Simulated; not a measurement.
`CC1=CB1` + `[CH3][GaH][NH2]` → `C[NH][GaH][CH3]` + `B1C=C1`  (substitution at a C–C bond)

Gas-phase electronic energies from the program, PBE0-D4/def2-TZVP geometries. CBS: MP2 limit from def2 TZ/QZ plus the TZ coupled-cluster correction, frozen cores. This one scheme is used for every species. Functionals use def2-TZVPP. For Ga outer-core shells are correlated without core-valence functions, which leaves a few kJ/mol of doubt a bond. Scalar relativity is left out up to krypton. One conformer a species, not always the lowest.

```json
{"species": "`CC1=CB1`", "BHLYP energy (Eh)": "-142.08363"}
{"species": "`[CH3][GaH][NH2]`", "BHLYP energy (Eh)": "-2021.29475"}
{"species": "`C[NH][GaH][CH3]`", "BHLYP energy (Eh)": "-2060.58173"}
{"species": "`B1C=C1`", "BHLYP energy (Eh)": "-102.77247"}
```

**Question.** Work out ΔE.

**Answer.** ΔE = (-2060.58173) + (-102.77247) − (-142.08363) − (-2021.29475) = 0.02418 Eh = +0.66 eV. CCSD(T)/CBS gives +0.64 eV.

Largest T1 diagnostic among the species: 0.013.

Leaving LDA and LC-ωPBE aside and taking each functional with its dispersion term where it has one, the values, not all of them listed here, spread over 0.07 eV, from BLYP-D4 to r2SCAN0-D4. At CCSD(T), def2-SVP lies −0.09 eV from the extrapolated value and def2-TZVPP −0.02 eV.

Wall times of runs on species here (6 to 12 atoms): BLYP-D4/def2-TZVPP single point (4 runs), 0.7 to 2.4 s each; PBE0-D4/def2-TZVP vibrational analysis (4 runs), 16 s to 2.4 min each. They ran on 2 to 4 threads of various AMD EPYC and Arm Neoverse processors (where recorded). Some hosts were shared, and the program was a development build.
